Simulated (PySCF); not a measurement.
Ranking problems on computed properties.

Species are written as SMILES; each is one conformer at its optimised geometry, gas phase, non-relativistic unless stated; the electronic structure was computed with PySCF and density fitting.

The conformers computed, where there is a choice (atom-mapped SMILES and torsion angles):
- `[CH3:1][O:2][C-:3]1[CH:4][O:5][C:6]([F:7])=[CH:8]1`: C1–O2–C3–C4 4°
- `[CH2:1]=[C:2]([F:3])[O:4][CH2:5][C@H:6]([F:7])[Cl:8]`: C1–C2–O4–C5 165°, C2–O4–C5–C6 -70°, O4–C5–C6–F7 -66°
- `[N:1]#[C:2][CH2:3][C:4](=[S:5])[O:6][CH:7][F:8]`: C2–C3–C4–S5 -112°, C3–C4–O6–C7 5°, C4–O6–C7–F8 1°
- `[CH3:1][CH:2][CH2:3][F:4]`: C1–C2–C3–F4 126°
- `[O:1]=[CH:2][NH:3]/[CH:4]=[CH:5]/[C:6]=[CH:7]\[Cl:8]`: O1–C2–N3–C4 0°, C2–N3–C4–C5 180°
- `[CH2:1]=[C:2]([C:3]#[N:4])[S@@:5](=[O:6])[CH:7][F:8]`: C1–C2–S5–O6 3°, C2–S5–C7–F8 84°

The conformers of `C[C](Cl)[C@H]1COCO1` [doublet state] aren't listed.

**Question.** Rank by smallest rotational constant, lowest first (GFN2-xTB).
A. `C=C(F)OC[C@H](F)Cl`
B. `C[CH]CF` [radical]
C. `N#CCC(=S)O[CH]F` [radical]
D. `CO[C-]1[CH]OC(F)=C1` [radical]
E. `O=CN/C=C/[C]=C\Cl` [radical]

**Answer.** E (0.485 GHz), A (0.794 GHz), C (0.980 GHz), D (1.075 GHz), B (3.798 GHz).

**Question.** By how much do the two ends of that ranking differ?

**Answer.** By 3.313 GHz, between `C[CH]CF` [doublet state] and `O=CN/C=C/[C]=C\Cl` [doublet state].

**Question.** Rank by isotropic g value, highest first (unrestricted B3LYP/pcH-1, mean-field spin–orbit at GFN2-xTB geometries).
A. `CO[C-]1[CH]OC(F)=C1` [radical]
B. `N#CCC(=S)O[CH]F` [radical]
C. `C#C[C@@]12C[C@H]3[C@@H]1[C]2C3(F)F` [radical]
D. `C=C(C#N)[S@@](=O)[CH]F` [radical]
E. `C[CH]CF` [radical]
F. `C[C](Cl)[C@H]1COCO1` [radical]

**Answer.** B (2.00850), F (2.00548), D (2.00344), A (2.00309), C (2.00295), E (2.00241).

Run times: 8 timed runs behind this (inputs of 10 to 16 atoms) needed 12 to 96 s of wall time each (median 50 s), on one thread of various AMD EPYC, Arm Neoverse and Intel Xeon processors. The hosts were shared, so the times are rough.
